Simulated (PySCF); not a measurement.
Isomers of C3H4O. Isolated molecules, 0 K electronic values unless said otherwise. One relaxed conformer stands for each flexible species; it need not be the lowest. Strings in code marks are SMILES.

All values below come from B3LYP-D3(BJ)/def2-TZVP (PySCF 2.14.0). All candidates: neutral, multiplicity 1. B3LYP has the VWN-RPA correlation part, as in Gaussian. 

```json
{
 "HOMO–LUMO gap": "7.64 eV",
 "HOMO": "-6.80 eV",
 "dipole_moment": "2.02 D"
}
```

Problem. Name which member has these values.
A) `O=C1CC1`
B) `CC1=CO1`
C) `C#COC`
D) `CC#CO`

Solution. C, `C#COC`. The others give `CC1=CO1`: 5.39 eV, -5.48 eV, 2.69 D; `O=C1CC1`: 5.57 eV, -6.78 eV, 2.94 D; `CC#CO`: 6.68 eV, -6.51 eV, 1.53 D
